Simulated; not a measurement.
Gas-phase electronic energies from the program, PBE0-D4/def2-TZVP geometries. CCSD(T)/CBS is the MP2 limit (def2-TZVPP, def2-QZVPP) plus CCSD(T) − MP2 in def2-TZVPP, frozen cores. This one scheme is used for every species. DFT in def2-TZVPP. B3LYP here is the variant with VWN-RPA as its local correlation; programs differ in this. HSE06 is defined as in plane-wave codes. Open shells (•) are unrestricted, without spin–orbit coupling. Each species was taken in one conformer, which may not be the lowest.

Consider the homolysis of the C–O bond: `OC[SiH2]O` → `[CH2][SiH2]O`• + `[OH]`•.

Problem. What is ΔE at CCSD(T)/CBS? (Best estimate.)

Solution. The program gave: +383.3 kJ/mol.

Problem. What do these levels give: r2SCAN-D4, B3LYP-D4, HSE06-D4, BLYP, r2SCAN0, SCS-MP2/def2-QZVPP? (An estimate is asked.)

Solution. The calculation gave: r2SCAN-D4 357.5, B3LYP-D4 365.1, HSE06-D4 374.5, BLYP 361.1, r2SCAN0 342.9, SCS-MP2/def2-QZVPP 393.9 kJ/mol.

Largest T1 diagnostic among the species: 0.012.

The D4 term adds +7.3 kJ/mol with B3LYP and +3.9 kJ/mol with PBE0; it sums over pairs of atoms, weighted by their polarisabilities, and B3LYP, whose exchange is more repulsive, gets the larger term. Leaving LDA and LC-ωPBE aside and taking each functional with its dispersion term where it has one, the values, not all of them listed here, spread over 56.5 kJ/mol, from BHLYP-D4 to PBE-D4. LDA lies +98.7 kJ/mol from PBE without D4, its usual overbinding. From BLYP to BHLYP (50 % exact exchange), in def2-TZVPP and without D4, ΔE moves by −28.5 kJ/mol: exact exchange takes away binding that semilocal exchange gives to molecules.

Wall-clock times of runs on species here (2 to 10 atoms): LC-wPBE/def2-TZVPP single point (2 runs), 0.4 to 3.6 s each; BHLYP-D4/def2-TZVPP single point (3 runs), 0.45 to 4.2 s each; r2SCAN-D4/def2-TZVPP single point (3 runs), 0.91 to 7.5 s each; CCSD(T)/def2-TZVPP single point (3 runs), 1.1 s to 2.2 min each. They ran on 2 threads of AMD EPYC 7R13 or Arm Neoverse V1 (where recorded). Some hosts were shared with other jobs. The program was a development build.
